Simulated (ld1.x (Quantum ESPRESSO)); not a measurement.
Plane-wave convergence, TM potential for Mn

```
Element                 : manganese (Mn)
Generator               : ld1.x (Quantum ESPRESSO) 7.5
Type                    : norm-conserving Troullier–Martins (Kleinman–Bylander form)
Functional              : LDA (PZ)
Relativity              : scalar-relativistic
Frozen core             : [Ne]
Valence charge          : 15
Reference configuration : 3s2 3p6 3d5 4s1 4p0 (charge +1)
Partial waves           : 3s (bound): rc 1.40 bohr; 3d (bound): rc 2.38 bohr; 3p (bound): rc 1.28 bohr
Local potential         : the p channel
Core correction         : none
```

Occupied shells without a wave of their own: 4s. They enter only through the test configuration that unscreens the potential.

The pseudo-atom Hamiltonian at the reference potential is diagonalised in spherical Bessel functions j_l(qr) that vanish at 20 bohr, with q² up to the cutoff. All-electron valence levels (Ry): 3s -6.8873, 4s -0.8945, 3d -1.1181, 3p -4.6155, 4p -0.5435.

**Question.** How do the lowest levels (Ry) of each channel move with the cutoff, and are there ghosts?

**Answer.**

```
cutoff (Ry)     s #1     s #2     d #1     d #2     p #1     p #2     f #1    f #2  Σ f·Δε (mRy)
          8  -6.4331  -0.8207  -0.2708  -0.0896  -2.2628  -0.3618  -0.0540  0.0421       19373.6
         12  -6.7810  -0.8922  -0.3140  -0.1013  -3.0080  -0.4205  -0.0540  0.0421       13918.9
         18  -6.8559  -0.9257  -0.4866  -0.1340  -3.7807  -0.4769  -0.0540  0.0420        8236.8
         25  -6.8574  -0.9314  -0.7735  -0.1614  -4.2696  -0.5140  -0.0540  0.0420        3859.8
         35  -6.8725  -0.9323  -1.0590  -0.1760  -4.5316  -0.5366  -0.0540  0.0420         829.4
         45  -6.8834  -0.9323  -1.1117  -0.1781  -4.5982  -0.5435  -0.0540  0.0420         144.4
         55  -6.8861  -0.9324  -1.1177  -0.1783  -4.6121  -0.5454  -0.0540  0.0420          25.7
         70  -6.8863  -0.9326  -1.1179  -0.1783  -4.6151  -0.5459  -0.0540  0.0420           6.3
         90  -6.8870  -0.9327  -1.1181  -0.1783  -4.6152  -0.5460  -0.0540  0.0420           3.2
        110  -6.8873  -0.9328  -1.1181  -0.1783  -4.6154  -0.5460  -0.0540  0.0420           0.8
        140  -6.8873  -0.9328  -1.1181  -0.1783  -4.6155  -0.5460  -0.0540  0.0420           0.1
        400  -6.8873  -0.9328  -1.1181  -0.1783  -4.6155  -0.5460  -0.0540  0.0420           0.0
```

Result: no extra level below or beside the all-electron valence levels (s, d, p, f tested); 10 mRy is reached at 70 Ry and 1 mRy at 110 Ry.

The potential misses its own reference levels by up to 0.5 eV. Its largest configuration-test error is -881 meV.

Cost: the calculation behind this took 1.4 s of wall time on one thread (processor not recorded).
